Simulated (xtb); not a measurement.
xtb input (GFN2-xTB):

```bash
xtb mol.xyz --gfn 2 --sp --chrg -1 --uhf 1
```
mol.xyz:
```
3

Zn    -0.04728173    -0.00765725     0.00429104
H      0.95090284    -1.33051051     0.01937606
H      0.46754920     1.56022813    -0.14810737
```

Output:

```
-----------------------------------------------------------
     |                   =====================                   |
     |                           x T B                           |
     |                   =====================                   |
     |                         S. Grimme                         |
     |          Mulliken Center for Theoretical Chemistry        |
     |                    University of Bonn                     |
      -----------------------------------------------------------

   xtb is free software: you can redistribute it and/or modify it under
   the terms of the GNU Lesser General Public License as published by
   the Free Software Foundation, either version 3 of the License, or
   (at your option) any later version.

   xtb is distributed in the hope that it will be useful,
   but WITHOUT ANY WARRANTY; without even the implied warranty of
   MERCHANTABILITY or FITNESS FOR A PARTICULAR PURPOSE.  See the
   GNU Lesser General Public License for more details.

   Cite this work as:
   * C. Bannwarth, E. Caldeweyher, S. Ehlert, A. Hansen, P. Pracht,
     J. Seibert, S. Spicher, S. Grimme, WIREs Comput. Mol. Sci., 2020, 11,
     e01493. DOI: 10.1002/wcms.1493

   for GFN2-xTB:
   * C. Bannwarth, S. Ehlert and S. Grimme., J. Chem. Theory Comput., 2019,
     15, 1652-1671. DOI: 10.1021/acs.jctc.8b01176
   for GFN1-xTB:
   * S. Grimme, C. Bannwarth, P. Shushkov, J. Chem. Theory Comput., 2017,
     13, 1989-2009. DOI: 10.1021/acs.jctc.7b00118
   for GFN0-xTB:
   * P. Pracht, E. Caldeweyher, S. Ehlert, S. Grimme, ChemRxiv, 2019, preprint.
     DOI: 10.26434/chemrxiv.8326202.v1
   for GFN-FF:
   * S. Spicher and S. Grimme, Angew. Chem. Int. Ed., 2020, 59, 15665-15673.
     DOI: 10.1002/anie.202004239

   for ALPB and GBSA implicit solvation:
   * S. Ehlert, M. Stahn, S. Spicher, S. Grimme, J. Chem. Theory Comput.,
     2021, 17, 4250-4261. DOI: 10.1021/acs.jctc.1c00471

   for ddCOSMO and CPCM-X implicit solvation:
   * M. Stahn, S. Ehlert, S. Grimme, J. Phys. Chem. A,
     2023, XX, XXXX-XXXX. DOI: 10.1021/acs.jpca.3c04382

   for DFT-D4:
   * E. Caldeweyher, C. Bannwarth and S. Grimme, J. Chem. Phys., 2017,
     147, 034112. DOI: 10.1063/1.4993215
   * E. Caldeweyher, S. Ehlert, A. Hansen, H. Neugebauer, S. Spicher,
     C. Bannwarth and S. Grimme, J. Chem. Phys., 2019, 150, 154122.
     DOI: 10.1063/1.5090222
   * E. Caldeweyher, J.-M. Mewes, S. Ehlert and S. Grimme, Phys. Chem. Chem. Phys.
     2020, 22, 8499-8512. DOI: 10.1039/D0CP00502A

   for sTDA-xTB:
   * S. Grimme and C. Bannwarth, J. Chem. Phys., 2016, 145, 054103.
     DOI: 10.1063/1.4959605

   in the mass-spec context:
   * V. Asgeirsson, C. Bauer and S. Grimme, Chem. Sci., 2017, 8, 4879.
     DOI: 10.1039/c7sc00601b
   * J. Koopman and S. Grimme, ACS Omega 2019, 4, 12, 15120-15133.
     DOI: 10.1021/acsomega.9b02011

   for metadynamics refer to:
   * S. Grimme, J. Chem. Theory Comput., 2019, 155, 2847-2862
     DOI: 10.1021/acs.jctc.9b00143

   for SPH calculations refer to:
   * S. Spicher and S. Grimme, J. Chem. Theory Comput., 2021, 17, 1701-1714
     DOI: 10.1021/acs.jctc.0c01306

   for ONIOM refer to:
   * C. Plett, A. Katbashev, S. Ehlert, S. Grimme, M. Bursch,
     Phys. Chem. Chem. Phys., 2023, 25, 17860-17868. DOI: 10.1039/D3CP02178E

   for DIPRO refer to:
   * J. Kohn, N. Gildemeister, S. Grimme, D. Fazzi, A. Hansen,
     J. Chem. Phys., 2023, just accepted.

   for PTB refer to:
   * S. Grimme, M. Mueller, A. Hansen, J. Chem. Phys., 2023, 158, 124111.
     DOI: 10.1063/5.0137838

   with help from (in alphabetical order)
   P. Atkinson, C. Bannwarth, F. Bohle, G. Brandenburg, E. Caldeweyher
   M. Checinski, S. Dohm, S. Ehlert, S. Ehrlich, I. Gerasimov, C. Hölzer
   A. Katbashev, J. Kohn, J. Koopman, C. Lavigne, S. Lehtola, F. März, M. Müller,
   F. Musil, H. Neugebauer, J. Pisarek, C. Plett, P. Pracht, F. Pultar,
   J. Seibert, P. Shushkov, S. Spicher, M. Stahn, M. Steiner, T. Strunk,
   J. Stückrath, T. Rose, and J. Unsleber

   ID    Z sym.   atoms
    1   30 Zn     1
    2    1 H      2, 3

           -------------------------------------------------
          |                Calculation Setup                |
           -------------------------------------------------

           -------------------------------------------------
          |                 G F N 2 - x T B                 |
           -------------------------------------------------

        Reference                      10.1021/acs.jctc.8b01176
      * Hamiltonian:
        H0-scaling (s, p, d)           1.850000    2.230000    2.230000
        zeta-weighting                 0.500000
      * Dispersion:
        s8                             2.700000
        a1                             0.520000
        a2                             5.000000
        s9                             5.000000
      * Repulsion:
        kExp                           1.500000    1.000000
        rExp                           1.000000
      * Coulomb:
        alpha                          2.000000
        third order                    shell-resolved
        anisotropic                    true
        a3                             3.000000
        a5                             4.000000
        cn-shift                       1.200000
        cn-exp                         4.000000
        max-rad                        5.000000

          ...................................................
          :                      SETUP                      :
          :.................................................:
          :  # basis functions                   6          :
          :  # atomic orbitals                   6          :
          :  # shells                            4          :
          :  # electrons                         5          :
          :  max. iterations                   250          :
          :  Hamiltonian                  GFN2-xTB          :
          :  restarted?                      false          :
          :  GBSA solvation                  false          :
          :  PC potential                    false          :
          :  electronic temp.          300.0000000     K    :
          :  accuracy                    1.0000000          :
          :  -> integral cutoff          0.2500000E+02      :
          :  -> integral neglect         0.1000000E-07      :
          :  -> SCF convergence          0.1000000E-05 Eh   :
          :  -> wf. convergence          0.1000000E-03 e    :
          :  Broyden damping             0.4000000          :
          :  net charge                         -1          :
          :  unpaired electrons                  1          :
          ...................................................

 iter      E             dE          RMSdq      gap      omega  full diag
   1     -1.5789963 -0.157900E+01  0.171E+01    3.66       0.0  T
   2     -1.6350181 -0.560218E-01  0.140E+01    3.46       1.0  T
   3     -1.6558296 -0.208115E-01  0.789E+00    3.92       1.0  T
   4     -1.6291929  0.266367E-01  0.483E+00    3.54       1.0  T
   5     -1.6574615 -0.282686E-01  0.133E+00    3.91       1.0  T
   6     -1.6580562 -0.594676E-03  0.374E-01    3.84       1.0  T
   7     -1.6582944 -0.238295E-03  0.394E-01    3.85       1.0  T
   8     -1.6584402 -0.145742E-03  0.167E-02    3.87       3.5  T
   9     -1.6584405 -0.350896E-06  0.120E-02    3.87       4.8  T
  10     -1.6584407 -0.191795E-06  0.260E-03    3.87      22.2  T
  11     -1.6584407  0.209281E-08  0.135E-03    3.87      42.8  T
  12     -1.6584407 -0.323576E-08  0.990E-06    3.87    5834.2  T
  13     -1.6584407  0.706102E-13  0.659E-06    3.87    8761.4  T

   *** convergence criteria satisfied after 13 iterations ***

         #    Occupation            Energy/Eh            Energy/eV
      -------------------------------------------------------------
         1        2.0000           -0.2017420              -5.4897
         2        2.0000           -0.1513255              -4.1178
         3        1.0000            0.0225903               0.6147 (HOMO)
         4                          0.1646962               4.4816 (LUMO)
         5                          0.4081343              11.1059
         6                          0.7075681              19.2539
      -------------------------------------------------------------
                  HL-Gap            0.1421059 Eh            3.8669 eV
             Fermi-level            0.0146378 Eh            0.3983 eV

 SCC (total)                   0 d,  0 h,  0 min,  0.003 sec
 SCC setup                      ...        0 min,  0.000 sec (  6.084%)
 Dispersion                     ...        0 min,  0.000 sec (  2.993%)
 classical contributions        ...        0 min,  0.000 sec (  1.626%)
 integral evaluation            ...        0 min,  0.000 sec (  6.136%)
 iterations                     ...        0 min,  0.002 sec ( 69.609%)
 molecular gradient             ...        0 min,  0.000 sec (  9.148%)
 printout                       ...        0 min,  0.000 sec (  3.743%)

         :::::::::::::::::::::::::::::::::::::::::::::::::::::
         ::                     SUMMARY                     ::
         :::::::::::::::::::::::::::::::::::::::::::::::::::::
         :: total energy              -1.656274063016 Eh    ::
         :: gradient norm              0.074029214190 Eh/a0 ::
         :: HOMO-LUMO gap              3.866898519758 eV    ::
         ::.................................................::
         :: SCC energy                -1.658440735318 Eh    ::
         :: -> isotropic ES            0.153369275690 Eh    ::
         :: -> anisotropic ES          0.003588384265 Eh    ::
         :: -> anisotropic XC          0.000650777009 Eh    ::
         :: -> dispersion             -0.004451317494 Eh    ::
         :: repulsion energy           0.002166672303 Eh    ::
         :: add. restraining           0.000000000000 Eh    ::
         :: total charge              -1.000000000000 e     ::
         :::::::::::::::::::::::::::::::::::::::::::::::::::::

           -------------------------------------------------
          |                Property Printout                |
           -------------------------------------------------

    * Orbital Energies and Occupations

         #    Occupation            Energy/Eh            Energy/eV
      -------------------------------------------------------------
         1        2.0000           -0.2017420              -5.4897
         2        2.0000           -0.1513255              -4.1178
         3        1.0000            0.0225903               0.6147 (HOMO)
         4                          0.1646962               4.4816 (LUMO)
         5                          0.4081343              11.1059
         6                          0.7075681              19.2539
      -------------------------------------------------------------
                  HL-Gap            0.1421059 Eh            3.8669 eV
             Fermi-level            0.0146378 Eh            0.3983 eV

     #   Z          covCN         q      C6AA      α(0)
     1  30 Zn       1.616     0.032   125.190    21.857
     2   1 H        0.808    -0.516   140.432    18.610
     3   1 H        0.808    -0.516   140.432    18.610

 Mol. C6AA /au·bohr⁶  :       1207.126556
 Mol. C8AA /au·bohr⁸  :      32523.107549
 Mol. α(0) /au        :         59.077248

Wiberg/Mayer (AO) data.
largest (>0.10) Wiberg bond orders for each atom

 ---------------------------------------------------------------------------
     #   Z sym  total        # sym  WBO       # sym  WBO       # sym  WBO
 ---------------------------------------------------------------------------
     1  30 Zn   1.345 --     3 H    0.673     2 H    0.673
     2   1 H    0.717 --     1 Zn   0.673
     3   1 H    0.717 --     1 Zn   0.673
Note: The following floating-point exceptions are signalling: IEEE_DENORMAL
normal termination of xtb
 ---------------------------------------------------------------------------

Topologies differ in total number of bonds
Writing topology from bond orders to xtbtopo.mol

molecular dipole:
                 x           y           z       tot (Debye)
 q only:       -1.386      -0.224       0.126
   full:       -0.794      -0.129       0.072       2.052
molecular quadrupole (traceless):
                xx          xy          yy          xz          yz          zz
 q only:        1.826       1.481      -6.694       0.140       0.710       4.868
  q+dip:        1.469       1.345      -6.249       0.172       0.683       4.780
   full:        0.579       1.502      -7.946       0.439       0.978       7.367

           -------------------------------------------------
          | TOTAL ENERGY               -1.656274063016 Eh   |
          | GRADIENT NORM               0.074029214190 Eh/α |
          | HOMO-LUMO GAP               3.866898519758 eV   |
           -------------------------------------------------

------------------------------------------------------------------------
------------------------------------------------------------------------
 total:
 SCF:
```
